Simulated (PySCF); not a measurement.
Geometry (Å), X unknown:
```json
{"atom": "X1", "x": "0.05", "y": "0.00", "z": "1.56"}
{"atom": "Si2", "x": "2.11", "y": "-0.01", "z": "0.02"}
{"atom": "H3", "x": "1.73", "y": "-0.01", "z": "-1.43"}
{"atom": "H4", "x": "2.93", "y": "-1.23", "z": "0.30"}
{"atom": "H5", "x": "2.94", "y": "1.20", "z": "0.30"}
{"atom": "Si6", "x": "-1.03", "y": "1.83", "z": "0.11"}
{"atom": "H7", "x": "-0.95", "y": "1.50", "z": "-1.35"}
{"atom": "H8", "x": "-0.33", "y": "3.13", "z": "0.35"}
{"atom": "H9", "x": "-2.47", "y": "1.97", "z": "0.49"}
{"atom": "Si10", "x": "-1.07", "y": "-1.83", "z": "0.12"}
{"atom": "H11", "x": "-0.85", "y": "-1.59", "z": "-1.34"}
{"atom": "H12", "x": "-2.54", "y": "-1.84", "z": "0.40"}
{"atom": "H13", "x": "-0.50", "y": "-3.16", "z": "0.49"}
```

Total charge 0, multiplicity 1, PBE0-D3(BJ)/def2-SVP geometry.

GIAO shieldings of the other atoms, PBE0, x2c-TZVPall-2c with free s on X and pcSseg-1 elsewhere, two-component X2C with screened spin–orbit coupling, gas phase (PySCF).

```json
{"atoms": "Si2/Si6/Si10", "spin-free (ppm)": "429.6", "with spin–orbit (ppm)": "465.7"}
{"atoms": "H3/H4/H5/H7/H8/H9/H11/H12/H13", "spin-free (ppm)": "27.19", "with spin–orbit (ppm)": "27.20"}
```

The difference holds spin–orbit coupling and the nuclei's own spin-dependent field terms, which count from fluorine on.

Task: What is X, and roughly what is its own shielding with spin–orbit coupling?

Result: X is antimony (Sb); σ = 4714 ppm at X1. The compound is `[SiH3][Sb]([SiH3])[SiH3]`, H$_{9}$SbSi$_{3}$.

Run times: of two timed runs behind this (inputs of 13 atoms), the shorter took 64 s of wall time and the longer 3.8 min, on one thread of Arm Neoverse V1. The hosts were shared, so the times are rough.
